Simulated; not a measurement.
Reactions of FGaH4OSi (`[F][GaH][O][SiH3]`).

Computed with an electronic-structure code on PBE0-D4/def2-TZVP structures; ΔE is electronic, products minus reactants. CCSD(T)/CBS adds triple-zeta CCSD(T) − MP2 to the extrapolated MP2 energy (def2 sets, frozen cores). This one scheme is used for every species, atoms too. DFT in def2-TZVPP. No spin–orbit coupling; open shells (•) take unrestricted orbitals. Spin–orbit coupling would lower the free atoms: a little for Cl. Bonds to Ga, Ge, Se are less sure, by a few kJ/mol each and by 10 to 20 or more in all where they break to atoms, as the def2 sets lack core-valence functions. Scalar relativity is left out up to krypton. One conformer a species, not always the lowest.

```csv
reaction,HF/CBS(def2) (eV),B2PLYP (eV)
`[F][GaH][O][SiH3]` → `[F][Ga][O][SiH3]`• + H•,2.83,3.59
`[F][GaH][O][SiH3]` + `O[Si]O[SiH3]` → `[SiH3]O[Si]O[SiH3]` + `[OH][GaH][F]`,0.11,0.10
`[F][GaH][O][SiH3]` + Cl• → `[F][Ga][O][SiH3]`• + HCl,-0.51,-0.94
`[F][GaH][O][SiH3]` + `N=CS` → `[SiH3]/N=C\S` + `[OH][GaH][F]`,0.92,0.69
`[F][GaH][O][SiH3]` + `C#CC=S` → `[SiH3]C#CC=S` + `[OH][GaH][F]`,0.88,0.66
`[F][GaH][O][SiH3]` + `[OH][Al]([OH])[O][SiH3]` → `[OH][Al]([O][SiH3])[O][SiH3]` + `[OH][GaH][F]`,-0.05,-0.04
`[F][GaH][O][SiH3]` + `C=O` → `O=[CH][GaH][F]` + `O[SiH3]`,1.28,1.09
`[F][GaH][O][SiH3]` + `CC(C)N` → `CC(C)[NH][GaH][F]` + `O[SiH3]`,0.55,0.36
`[F][GaH][O][SiH3]` + H₂Se → `[F][GaH][SeH]` + `O[SiH3]`,-0.19,-0.26
`[F][GaH][O][SiH3]` + `[OH][Ge][F]` → `[F][Ge][O][SiH3]` + `[OH][GaH][F]`,0.12,0.09
```

Question: Give the CCSD(T)/CBS values in the same order. (Best estimate.)

Answer: the program gave: 3.80, 0.09, -0.87, 0.69, 0.67, -0.04, 1.10, 0.28, -0.29, 0.08 eV.

Largest T1 diagnostic: 0.016, for `[F][Ga][O][SiH3]`•.

Wall-clock times of runs on species here (2 to 15 atoms): PBE0-D4/def2-TZVPP single point (21 runs), 0.2 to 12 s each on 2 to 8 threads, plus one NVIDIA H100 GPU for one of the runs; PBE0-D4/def2-TZVP vibrational analysis (18 runs), 1.5 s to 2.8 min each on 2 to 8 threads, plus one NVIDIA H100 GPU for one of the runs. They ran on various AMD EPYC, Arm Neoverse and Intel Xeon processors (where recorded). Some hosts and some GPUs were shared, so the times are rough. The program was a development build.
